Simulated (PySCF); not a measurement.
CH3BrSSe. Atoms are numbered in the order given.

```xyz
7

Se     0.0772    -0.6582     0.7227
Br    -1.1970     1.2786     0.1336
S      1.7998    -0.6171    -0.5706
C      1.1964    -1.3441    -2.1299
H      0.8127    -2.3605    -1.9685
H      2.0649    -1.3751    -2.8059
H      0.4184    -0.7009    -2.5649
```
Charge 0, spin multiplicity 1.

The structure is a stationary point at r2SCAN-D4/def2-SVP. The structure was generated by enumeration, and PubChem lists no compound with its InChIKey, so it may never have been made. One conformer was computed; it need not be the lowest.

All values below come from M06-2X/def2-TZVP run with PySCF.

ESP charges are fitted to the potential on shells at 1.4 to 2.0 van der Waals radii. Atomic charges (e):

| atom | Löwdin | meta-Löwdin | ESP fit | Mulliken | IAO |
|---|---|---|---|---|---|
| Se1 | -0.01 | 0.17 | 0.06 | 0.09 | 0.16 |
| Br2 | -0.07 | -0.20 | -0.12 | … | -0.20 |
| S3 | 0.28 | 0.02 | -0.04 | … | 0.05 |
| C4 | -0.54 | -0.40 | -0.39 | -0.40 | -0.51 |
| H5 | 0.11 | 0.13 | 0.15 | … | 0.16 |
| H6 | 0.12 | 0.14 | 0.20 | … | 0.17 |
| H7 | 0.11 | 0.14 | 0.14 | … | 0.17 |

Some entries are withheld; supply them. (Estimate from the structure and the level; the computed values follow.)


- Br2, Mulliken: -0.18
- S3, Mulliken: -0.01
- H5, Mulliken: 0.17
- H6, Mulliken: 0.16
- H7, Mulliken: 0.17

Computed Mayer and Wiberg (Löwdin basis) orders of the bonds:
```
bond     Mayer  Wiberg
-------  -----  ------
Se1–Br2   0.98    1.54
Se1–S3    1.25    1.76
S3–C4     1.00    1.48
C4–H5     0.96    0.94
C4–H6     0.94    0.93
C4–H7     0.95    0.94
```
